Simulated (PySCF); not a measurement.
# Frontier orbitals and the lowest excitations

Species: C₆H₄F₂.
Numbering: `[F:1][c:2]1[cH:3][cH:4][cH:5][cH:6][c:7]1[F:8]` (hydrogens: H9 on C3; H10 on C4; H11 on C5; H12 on C6)

Structure used (PBE0-D3(BJ)/def2-SVP), in Å, numbered top down from 1:
```xyz
12
C6H4F2 angstrom
F      1.1515    2.1230    0.2848
C      0.5353    0.9572    0.1323
C     -0.8463    0.8921    0.0242
C     -1.4671   -0.3469   -0.1385
C     -0.7034   -1.5112   -0.1917
C      0.6859   -1.4430   -0.0822
C      1.2999   -0.2095    0.0790
F      2.6200   -0.1186    0.1821
H     -1.4167    1.8217    0.0685
H     -2.5542   -0.3975   -0.2242
H     -1.1868   -2.4817   -0.3191
H      1.3122   -2.3363   -0.1203
```

Theory: TDDFT CAM-B3LYP/def2-SVPD, vertical, gas phase, core orbitals frozen in the response (PySCF 2.14.0, density-fitted response routines).

Kohn–Sham orbitals with the atoms that hold most of them (Löwdin shares over 4%, at most four atoms; ? is withheld):

| orbital | ε (eV) | atoms |
| --- | --- | --- |
| HOMO-3 | -12.13 | C4 17%, C5 17%, C3 14%, C6 14% |
| HOMO-2 | -11.84 | C2 12%, C7 12%, F1 11%, F8 11% |
| HOMO-1 | -9.03 | C3 25%, C6 25%, C5 11%, C4 11% |
| HOMO | ? | ? |
| LUMO | 0.33 | ? |
| LUMO+1 | 0.66 | C4 20%, C5 20%, C7 15%, C2 15% |
| LUMO+2 | 1.50 | C5 16%, C4 16%, H11 15%, H10 15% |

Question: Which atoms hold the HOMO, and with what shares?

Answer: C4 (bonded to 2 C and H) 18%; C5 (bonded to 2 C and H) 18%; C7 (bonded to 2 C and F) 18%; C2 (bonded to 2 C and F) 18%.

Question: Which atoms hold the LUMO, and with what shares?

Answer: C6 (bonded to 2 C and H) 22%; C3 (bonded to 2 C and H) 22%; C2 (bonded to 2 C and F) 11%; C7 (bonded to 2 C and F) 11%.

Question: What is the HOMO energy, and the HOMO–LUMO gap?

Answer: ε(HOMO) = -8.62 eV; the gap is 8.94 eV (0.3287 hartree).

Question: How does S1 compare with the orbital gap of 8.94 eV?

Answer: S1 is at 5.41 eV (f = 0.014), 3.53 eV below the gap, made of HOMO→LUMO (68%), HOMO-1→LUMO+1 (32%). Without the coupling terms of the response equations the lowest excitation would equal the gap.

Next come S2 at 6.20 eV (f 0.0004), HOMO→LUMO+1 (52%), HOMO-1→LUMO (47%); S3 at 6.99 eV (f 0.0082), HOMO→LUMO+3 (69%), HOMO→LUMO+2 (23%); S4 at 7.13 eV (f 0.593), HOMO-1→LUMO (51%), HOMO→LUMO+1 (46%); S5 at 7.18 eV (f 0.573), HOMO-1→LUMO+1 (66%), HOMO→LUMO (31%).

Cost: the TDDFT CAM-B3LYP/def2-SVPD run behind this (12 atoms in its input) took 55 s on one thread (processor not recorded).
